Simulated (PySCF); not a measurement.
# Spinor energies of Th⁵⁵⁺ (thorium, charge +55)

Start: [Ar] 3d10 4s2 4p5; 4p1/2 filled at m_j = +1/2; 4p3/2 filled at m_j = -3/2, -1/2, +1/2, +3/2. Calculated with PySCF 2.14 in an even-tempered Gaussian basis (16 s from 8.9 bohr⁻², ratio 2.8; 14 p from 12 bohr⁻², ratio 2.8; 8 d from 21 bohr⁻², ratio 2.8; 4 f from 52 bohr⁻², ratio 3): generalised Hartree-Fock with the X2C-1e Hamiltonian and a Gaussian nucleus; one run each with spin-orbit coupling (SO) screened by Boettger's factors, then bare. This is a chosen level, not necessarily the ground level.

```tsv
spinor shell	electrons	ε, screened SO (eV)	ε, bare SO (eV)	weight of nominal j (bare SO)	rms radius, bare SO (bohr)
1s1/2	2	-113365.1	-113361.4	1.000	0.0158
2s1/2	2	-23688.3	-23687.1	1.000	0.0639
2p1/2	2	-22920.7	-22996.2	1.000	0.0534
2p3/2	4	-19479.3	-19459.7	1.000	0.0629
3s1/2	2	-8178.9	-8178.6	1.000	0.161
3p1/2	2	-7839.3	-7857.0	1.000	0.153
3p3/2	4	-7012.6	-7007.8	1.000	0.170
3d3/2	4	-6494.4	-6507.9	1.000	0.147
3d5/2	6	-6324.1	-6315.8	1.000	0.152
4s1/2	2	-3853.4	-3853.3	1.000	0.337
4p1/2	1	-3718.0	-3723.8	1.000	0.327
4p3/2	4	-3442.8	-3441.3	1.000	0.348
```

```tsv
quantity	screened SO	bare SO
E (hartree)	-24129.56115	-24133.34602
M_J	1/2	1/2
⟨J²⟩	0.751	0.751
⟨L²⟩	2.153	2.163
⟨S²⟩	0.902	0.912
```

Each row is a mean over spinors that exchange with the open shell spreads, by up to 9.584 eV (3p1/2).

Breit and QED terms are absent; they matter most for the inner s and p1/2 levels.

Densities and radii are taken from the X2C orbitals without a picture-change correction, which distorts them close to the nucleus.
